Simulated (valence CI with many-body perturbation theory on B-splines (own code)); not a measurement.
# Sensitivity of CI+MBPT for Rf72+

Computed by valence CI with perturbative core correlation (CI+MBPT): four valence electrons over a frozen Dirac-Fock core [Ar] 3d10, a basis of 6 s, 6 p, 5 d, 3 f, 1 g functions for each j, with the one-electron correlation potential Σ1, the two-electron term Σ2, the three-electron term Σ3, Breit, model QED; selected CI, second order for the rest, scaled by the run's own slope (own B-spline code, finite nucleus).

No measured spectrum was set against this ion. As an estimate, large intervals hold to a few tenths of a per cent, small ones and those within an open d or f shell to about a per cent.

The reference run has the lowest level (4s^2 4p1/2^2) J=0 and an ionisation energy of 6101.37 eV. Its largest variational space holds 9995 state functions.

Levels are named by their leading jj configuration (3d3/2^4 stands for four electrons in 3d with j = 3/2), which in mixed levels can hold well under half, so a name can repeat and another be missing.

Reference levels: (4s^2 4p1/2 4p3/2) J=1 4928790, (4s^2 4p1/2 4p3/2) J=2 4981460, (4s 4p1/2^2 4p3/2) J=2 6426330, (4s 4p1/2^2 4p3/2) J=1 6608560, (4s^2 4p1/2 4d3/2) J=2 7052810, (4s^2 4p1/2 4d3/2) J=1 7310560, (4s^2 4p1/2 4d5/2) J=2 8137060, (4s^2 4p1/2 4d5/2) J=3 8154110, (4s 4p1/2^2 4d3/2) J=1 8566980, (4s 4p1/2^2 4d3/2) J=2 8622010, (4s 4p1/2^2 4d5/2) J=3 9616600, (4s 4p1/2^2 4d5/2) J=2 9722870 cm⁻¹.

**Question.** Rank these changes by the mean size of the shift of these levels, smallest first.
A. screening of Σ1 on → off; highest l with Σ1, explicit Σ2 and valence Breit (higher l get mean screening factors) 3 → 1
B. screening of Σ1 on → off
C. shift of the energy in Σ1 (hartree) 0 → 64.178

**Answer.** B (180 cm⁻¹), C (3300 cm⁻¹), A (37000 cm⁻¹).

Run times: 4 timed runs behind this took 15 to 25 s of wall time each, on one thread of Arm Neoverse V2. The hosts were shared with other jobs.
